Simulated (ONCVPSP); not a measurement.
PBE ONCV dataset for curium (Cm), scalar-relativistic all-electron reference.

ONCVPSP 4.0.1 input, shortened (lines: element, Z, core and valence counts, functional; n l f; lmax; l rc ep ncon nbas qcut; lloc lpopt rc5 dvloc0; l nproj debl; icmod fcfact rcfact), PBE, scalar-relativistic:

```
  Cm 96.00   13    5        4      upf
    1    0    2.00
    2    0    2.00
    2    1    6.00
    3    0    2.00
    3    1    6.00
    3    2   10.00
    4    0    2.00
    4    1    6.00
    4    2   10.00
    4    3   14.00
    5    0    2.00
    5    1    6.00
    5    2   10.00
    5    3    7.00
    6    0    2.00
    6    1    6.00
    6    2    1.00
    7    0    2.00
    3
    0    2.35    0.00    4    9    4.40
    1    2.75    0.00    5    8    6.00
    2    2.65    0.00    4    7    3.30
    3    1.60    0.00    3    8    9.60
    4    5    1.50    0.00
    0    2    3.40
    1    2    0.40
    2    2    3.00
    3    2    2.80
    3    3.00    1.50
```

In the p channel the program set the typed energies aside and used -0.954, 0.250 Ha.

All-electron outer shells of the reference configuration (PBE, scalar-relativistic, ld1.x):

```tsv
shell	level (eV)	outermost node (bohr)	outermost maximum (bohr)
5d	-121.04	0.40	0.73
6s	-56.05	0.72	1.23
6p	-25.95	0.82	1.49
5f	-6.80	0.40	0.91
7s	-4.53	1.60	3.23
6d	-2.01	0.98	2.25
```

Calculated quality:

```json
{"Cutoffs needed": "39 Ha and 43 Ha (the cutoffs (Ha) at which the residual kinetic energy of the hardest occupied pseudo-wave falls to 1 and 0.1 mHa per electron)", "Ghost test": "no bound ghost flagged; GHOST(+) flagged for s at 11.4 eV", "Configuration tests": "1 of 4 tests not solved or not reliable", "rms error of d²Exc/dni dnj": "4.50 mHa without and 1.73 mHa with the model core"}
```

Generation and tests took about 6.2 s on one core of a shared server CPU.
